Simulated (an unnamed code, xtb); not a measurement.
One start, two levels: 1,3-disilacyclobutane (intended: SMILES C1[SiH2]C[SiH2]1), every atom displaced at random, sigma 0.40 A.

```xyz
12

C      0.1299     0.5312    -0.1037
Si     0.3090     0.6152    -1.7135
C     -0.4427    -1.2234    -0.1092
Si    -0.7018    -0.3101     0.9800
H     -1.3022     1.5299     1.6831
H      0.9681     2.2530     1.0160
H     -1.2040     1.4477    -1.9701
H      2.2983     0.9395    -1.2434
H     -0.5195    -1.1064    -1.7302
H      1.2561    -1.7280    -1.0275
H     -1.7030    -1.2415     2.0737
H      0.9116    -1.7072     2.1451
```
Charge 0, spin multiplicity 1.

With GFN2-xTB as run in xtb 6.7.1 the first stationary point (minimum) lies 583.1 kcal/mol below the start; it rearranges (lost C1–H5, C3–Si4; formed C1–C3, Si4–H5), SMILES [SiH3][C@H]1C[SiH2]1; point group C1.

### Question
What does PBE0/def2-TZVP, restricted in the unnamed code give from the same start?

### Answer
A different structure: the first stationary point (first-order saddle, 58i cm⁻¹; D2h) lies 632.9 kcal/mol below the start; after following the imaginary mode down by a further 0.15 kcal/mol, it ends as the intended 1,3-disilacyclobutane with a puckered ring (minimum); point group C2v. No bond is lost; Si2–Si4 is the short contact across the four-membered ring, which the distance rule below counts as a bond.
Distances (Å): C1–Si2 1.894, C1–Si4 1.894, C1–H5 1.089, C1–H6 1.094, Si2–C3 1.894, Si2–Si4 2.602, Si2–H7 1.489, Si2–H8 1.490, C3–Si4 1.894, C3–H9 1.089, C3–H10 1.094, Si4–H11 1.489, Si4–H12 1.490; angles (°): Si2–C1–Si4 86.8, Si2–C1–H5 118.4, Si2–C1–H6 111.6, Si4–C1–H5 118.4, Si4–C1–H6 111.6, H5–C1–H6 108.6, C1–Si2–C3 91.5, C1–Si2–Si4 46.6, C1–Si2–H7 112.0, C1–Si2–H8 116.1, C3–Si2–Si4 46.6, C3–Si2–H7 112.0, C3–Si2–H8 116.1, Si4–Si2–H7 112.2 (the first ones only).  Bonds are judged by distance (1.2 times the sum of covalent radii, 1.32 for bridging hydrogen, 1.5 where pieces are held stiffly; atoms across a flat four-ring of two O, N, S or halogen bridges, and doubly bridged s-block atoms, are not joined).
